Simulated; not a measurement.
# Reading a saddle point

A first-order saddle point of AlNH4F2, singlet, PBE0-D4/def2-TZVP, with one imaginary mode of 1211i cm⁻¹:

```json
{"atom": "Al1", "x (Å)": "-0.5304", "y (Å)": "-0.6965", "z (Å)": "0.1050"}
{"atom": "H2", "x (Å)": "-1.0902", "y (Å)": "0.5424", "z (Å)": "-1.0468"}
{"atom": "F3", "x (Å)": "-0.1909", "y (Å)": "-2.0669", "z (Å)": "-0.7381"}
{"atom": "F4", "x (Å)": "-1.5535", "y (Å)": "-0.7083", "z (Å)": "1.3921"}
{"atom": "H5", "x (Å)": "-0.2045", "y (Å)": "0.8561", "z (Å)": "-0.6794"}
{"atom": "N6", "x (Å)": "0.8539", "y (Å)": "0.5397", "z (Å)": "0.2031"}
{"atom": "H7", "x (Å)": "1.7526", "y (Å)": "0.3730", "z (Å)": "-0.2304"}
{"atom": "H8", "x (Å)": "0.9631", "y (Å)": "1.1605", "z (Å)": "0.9944"}
```

Computed with an electronic-structure code (basis: def2-TZVPP and def2-QZVPP); correlated methods freeze the cores. Extrapolation: Hartree–Fock as exp(−7.88 √X), correlation as X^−2.97.

Problem. Which contacts change along the imaginary mode, and what lies on either side? (Judge from chemistry; the calculation decides.)

Solution. By the calculation: The step is AlHF₂ ([F][AlH][F]) + NH₃ → AlNH₂F₂ ([NH2][Al]([F])[F]) + H₂, with the molecules in contact on both sides. Shortening one way: Al1–N6, H2–H5; lengthening the same way: Al1–H2, H5–N6.
| pair | one side (Å) | saddle (Å) | other side (Å) |
| --- | --- | --- | --- |
| Al1–N6 | 2.03 | 1.86 | 1.75 |
| H2–H5 | 2.96 | 1.01 | 0.76 |
| Al1–H2 | 1.58 | 1.78 | 2.28 |
| H5–N6 | 1.01 | 1.41 | 2.81 |

Problem. Which side is lower, and how far does the saddle lie above each? (An estimate is asked for; the value comes from the calculation.)

Solution. The calculation gives: The side with Al1–H2, H5–N6 short is lower by 65.9 kJ/mol; the saddle lies 153.6 kJ/mol above it and 87.7 kJ/mol above the other (CCSD(T) at an estimated basis limit (MP2 extrapolated from triple and quadruple zeta, plus CCSD(T) − MP2 in triple zeta); electronic energies).

No T1 diagnostic of these runs exceeds 0.013.

The step is the kind of exchange with an N–H group that builds nitride films in atomic layer and chemical vapour deposition.

Labels in which every atom is bracketed show which atoms are joined, not bond orders.

For scale, one of the runs: CCSD(T)/def2-TZVPP, 191 basis functions, launched by `dft run in.yaml --threads 2 --pin off --events-out ev --progress --plain --max-ram 4352MiB`. Time: 64 s of wall clock on 2 CPU threads of an Arm Neoverse V1; the host was shared. Peak host memory: 2.2 GiB.
